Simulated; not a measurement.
Fractional charge and spin in the 6s shell of francium: the spin-up occupation runs from 0 to 1 and the spin-down occupation from 0 to 1; the fullest corner is Fr2+, [Xe] 4f14 5d10 6p(up 2.5, down 2.5) 6s(up 1, down 1). Calculated with a radial shooting solver on a logarithmic mesh with Libxc functionals: scalar-relativistic Kohn-Sham, SCAN, spin-polarised, spherical densities, finite nucleus; meta-GGA in the generalised Kohn-Sham scheme; Fermi nuclear charge, rms radius of each element as measured or else 0.836 A^(1/3) + 0.57 fm. Energy (eV) above the fullest corner. The planes named below are the two flat planes that join the four corners, with an edge along up + down = one added electron.

down \ up,0,0.25,0.5,0.75,1
0,112.692,95.938,79.907,64.607,50.035
0.25,95.938,79.998,64.773,50.267,36.484
0.5,79.907,64.773,50.344,36.628,23.626
0.75,64.607,50.267,36.628,23.697,11.465
1,50.035,36.484,23.626,11.465,0.000

Corners above the fullest one (they belong to Fr3+ and the next ion): (up 1, down 0) 50.035 eV, (up 0, down 1) 50.035 eV, (up 0, down 0) 112.69 eV. With half an added electron in each spin the energy lies 0.309 eV from the planes, and with half an added electron in spin up alone -1.457 eV. The planes are only a guide here: the flat-plane condition holds for ground states with one frontier orbital, while this shell lies below other occupied shells, so the corners above the fullest one are inner-hole states and not the ground states of those ions.

Cost: 15 timed runs behind this took 0.36 to 0.48 s of wall time each (median 0.45 s), on one thread of Arm Neoverse N1. The hosts were shared with other jobs, which can slow a run.
